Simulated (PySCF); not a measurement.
C2H8AlFS, neutral, multiplicity 1. Atoms are numbered in the order given.

```xyz
13

Al     0.6402     0.2549    -0.0038
F      1.1610    -0.8372    -1.1924
C      1.1406    -0.1850     1.8367
H      1.0924    -1.2696     2.0363
H      0.4958     0.3221     2.5758
H      2.1770     0.1295     2.0532
C      0.2350     2.0640    -0.6317
H     -0.4227     2.6108     0.0665
H     -0.2525     2.0633    -1.6221
H      1.1562     2.6644    -0.7344
S     -1.7518    -0.6804     0.0244
H     -1.8732    -0.7174    -1.3176
H     -1.3686    -1.9705     0.1024
```

The structure is a stationary point at ωB97X-D3(BJ)/def2-SVP. The structure was generated by enumeration; whether it is a known compound was not checked.

The numbers are results of KT2/pcSseg-1 run with PySCF, not measurements.

GIAO shieldings, no solvent; atoms alike by connectivity are averaged. δ = σ(ref) − σ: ¹⁹F against CFCl3 (σ = 127.1 ppm); ¹³C against TMS (σ = 185.1 ppm); ¹H against TMS (σ = 31.47 ppm); ³³S against H2S (σ = 723.0 ppm), references at their B3LYP-D3(BJ)/def2-TZVP geometries, non-relativistic.

Task: Estimate the chemical shifts. (The exact figures need the calculation; the answer reports its results.)

Result: 
```json
[
 {"nucleus": "¹⁹F", "atoms": "F2", "count": "1", "δ (ppm)": "-187.9"},
 {"nucleus": "¹³C", "atoms": "C3, C7", "count": "2", "δ (ppm)": "-8.9"},
 {"nucleus": "¹H", "atoms": "H12, H13", "count": "2", "δ (ppm)": "2.42"},
 {"nucleus": "¹H", "atoms": "H4, H5, H6, H8, H9, H10", "count": "6", "δ (ppm)": "-0.35"},
 {"nucleus": "³³S", "atoms": "S11", "count": "1", "δ (ppm)": "60.8"}
]
```
